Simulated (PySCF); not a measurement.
2-silylethylsilane (C2H10Si2), SMILES C(C[SiH3])[SiH3].

Geometry: B3LYP-D3(BJ)/def2-SVP. One conformer was computed; it need not be the lowest.

Vertical ionisation energy (IE) and electron affinity (EA) in eV. Rows of orbital energies are one-electron estimates. Where ΔSCF, EOM or ADC give a negative EA the extra electron is unbound and the value depends on the basis.

```tsv
level	IE	EA
−ε(HOMO), −ε(LUMO), HF/def2-TZVP (PySCF)	…	…
−ε(HOMO), −ε(LUMO), PBE/def2-TZVP (PySCF)	6.81	0.45
```

**Question.** Complete the blanks. (An estimate is asked for; the answer gives what the named calculation found.)

**Answer.** 
- −ε(HOMO), −ε(LUMO), HF/def2-TZVP (PySCF), IE: 10.88
- −ε(HOMO), −ε(LUMO), HF/def2-TZVP (PySCF), EA: -3.08
